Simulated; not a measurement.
The numbers below are computed, except where a source is named.
Ionisation ladder of iodine, from I I to I XXII. Each ion is in the ground configuration listed by NIST, and IE = E(next ion) - E(this ion). Code: a radial shooting solver on a logarithmic mesh with Libxc functionals. Model: non-relativistic Kohn-Sham, PBE, spin-polarised, spherical densities, point nucleus; open shells are filled with parallel spins first (spin-orbit coupling, left out, can overturn this in heavy ions); relativity is left out, which matters for an element this heavy.

| species | configuration | E (hartree) | IE, Delta-SCF (eV) | IE, NIST (eV) | kind | error (eV) |
|---|---|---|---|---|---|---|
| I I | [Kr] 4d10 5s2 5p5 | -6920.03536 | 10.598 | 10.451 | exp. | +0.146 |
| I II | [Kr] 4d10 5s2 5p4 | -6919.64590 | 18.621 | 19.131 | exp. | -0.510 |
| I III | [Kr] 4d10 5s2 5p3 | -6918.96158 | 30.143 | 29.57 | exp. | +0.573 |
| I IV | [Kr] 4d10 5s2 5p2 | -6917.85386 | 39.913 | 40.36 | exp. | -0.444 |
| I V | [Kr] 4d10 5s2 5p1 | -6916.38708 | 49.986 | 51.52 | exp. | -1.534 |
| I VI | [Kr] 4d10 5s2 | -6914.55015 | 72.366 | 74.4 | semi-emp. | -2.034 |
| I VII | [Kr] 4d10 5s1 | -6911.89073 | 85.527 | 87.6 | semi-emp. | -2.083 |
| I VIII | [Kr] 4d10 | -6908.74766 | 152.42 | 150.8 | exp. | +1.6 |
| I IX | [Kr] 4d9 | -6903.14620 | 175.75 | 171 | theory | +4.7 |
| I X | [Kr] 4d8 | -6896.68765 | 199.78 | 197 | theory | +2.8 |
| I XI | [Kr] 4d7 | -6889.34589 | 224.46 | 221 | theory | +3.6 |
| I XII | [Kr] 4d6 | -6881.09720 | 249.71 | 247 | theory | +2.7 |
| I XIII | [Kr] 4d5 | -6871.92047 | 282.96 | 279 | theory | +4.0 |
| I XIV | [Kr] 4d4 | -6861.52188 | 310.26 | 307 | theory | +3.3 |
| I XV | [Kr] 4d3 | -6850.11997 | 338.15 | 335 | theory | +3.1 |
| I XVI | [Kr] 4d2 | -6837.69334 | 366.57 | 365 | theory | +1.6 |
| I XVII | [Kr] 4d1 | -6824.22225 | 395.47 | 393 | theory | +2.5 |
| I XVIII | [Kr] | -6809.68906 | 504.55 | 505 | theory | -0.5 |
| I XIX | [Ar] 3d10 4s2 4p5 | -6791.14736 | 534.70 | 535 | theory | -0.3 |
| I XX | [Ar] 3d10 4s2 4p4 | -6771.49762 | 564.70 | 569 | theory | -4.3 |
| I XXI | [Ar] 3d10 4s2 4p3 | -6750.74512 | 604.20 | 601 | theory | +3.2 |
| I XXII | [Ar] 3d10 4s2 4p2 | -6728.54102 | 635.79 | 649 | theory | -13.2 |

Reference values: NIST Atomic Spectra Database (exp. = measured, semi-emp. = semi-empirical, theory = theoretical value adopted there). Errors are taken from the NIST values before rounding. The ionisation energy per charge of the ion left behind rises most, in proportion, at I VIII ([Kr] 4d10), from 12.218 to 19.053 eV. Against the entries that are not theoretical the mean signed error is -0.9 % and the largest -3.0 %. Relativity is left out here, which matters for elements this heavy. Open shells are spherical and high-spin; term and fine-structure splittings are not resolved.

Run times: 23 timed runs behind this took 0.15 to 0.24 s of wall time each (median 0.18 s), on one thread (processor not recorded).
